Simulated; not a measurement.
Values are calculated unless marked as measured or tabulated.
All-electron atom: the einsteinium ion Es14+ in [Hg] 5f4 6p1. Level of theory: scalar-relativistic Kohn-Sham, PBE, spin-unpolarised, spherical densities, point nucleus (a radial shooting solver on a logarithmic mesh with Libxc functionals).

Unscreened Slater integrals over Kohn-Sham orbitals (hartree).

F0(6p,6p): 0.70893
F2(6p,6p): 0.39080
F0(6p,5f): 0.80650
F2(6p,5f): 0.35603
G2(6p,5f): 0.17660
G4(6p,5f): 0.14439
F0(6p,6s): 0.75087
G1(6p,6s): 0.47643
F0(6p,5d): 0.84035
F2(6p,5d): 0.31860
G1(6p,5d): 0.092204
G3(6p,5d): 0.092816
F0(5f,5f): 1.0277
F2(5f,5f): 0.53473
F4(5f,5f): 0.35985
F6(5f,5f): 0.26857
F0(5f,6s): 0.88467
G3(5f,6s): 0.23884
F0(5f,5d): 1.1141
F2(5f,5d): 0.57000
F4(5f,5d): 0.38193
G1(5f,5d): 0.70338
G3(5f,5d): 0.44384
G5(5f,5d): 0.32063
F0(6s,6s): 0.80695
F0(6s,5d): 0.93052
G2(6s,5d): 0.16550
F0(5d,5d): 1.2318
F2(5d,5d): 0.65505
F4(5d,5d): 0.44975

Derived for the open shells (J is the average intra-shell exchange parameter used in DFT+U). 5f: F4/F2 = 0.673, F6/F2 = 0.502, J = (286 F2 + 195 F4 + 250 F6)/6435 = 0.04510 hartree. 6p: J = F2/5 = 0.07816 hartree.

Time and hardware: the calculation behind this took 0.19 s of wall time on one thread (processor not recorded).
